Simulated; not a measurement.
Relaxation path of C2H8Si3 (drawn as [SiH][SiH2]CC=[SiH2]). Level of theory: PBE0/def2-TZVP, restricted.

SMILES: [SiH][SiH2]CC=[SiH2]
```xyz
13

Si    -0.8509    -0.6608    -1.1091
C     -0.4374     0.8898    -0.1377
C      0.5622     0.6079     0.9456
Si     2.1964     0.4037     0.6154
Si    -1.7114    -2.2054     0.2574
H      0.3672    -1.1874    -1.7424
H     -1.8359    -0.3311    -2.1495
H     -1.3757     1.2628     0.3232
H     -0.0535     1.6724    -0.8260
H      0.2347     0.5874     1.9800
H      2.6770     0.4596    -0.7732
H      3.1437     0.1645     1.7140
H     -2.9165    -1.6634     0.9022
```
Charge 0, spin multiplicity 1.

Energy above the end point at the optimiser's evaluations (trial steps that it rejected included):

```tsv
evaluation	kcal/mol
1	63.54
3	53.18
4	52.55
6	51.71
8	50.47
9	49.35
11	45.77
12	43.17
14	31.85
16	15.42
17	11.40
19	4.50
21	4.08
22	0.40
24	0.16
25	0.04
27	0.03
29	0.00
30	0.00
32	0.00
```

Distances along the way (Å):

```
evaluation  C3–Si5  Si4–Si5
----------  ------  -------
1             3.68     4.71
7             3.57     4.60
13            2.55     3.13
19            1.96     2.24
25            1.96     2.25
32            1.97     2.25
```

Outcome: it rearranges (formed C3–Si5, Si4–Si5), SMILES C1[SiH2][Si@H]2[SiH2][C@@H]12; minimum (C1). Another start of this set ends 14.3 kcal/mol lower at this level (C[Si]1=[SiH][SiH2]C1; Cs).
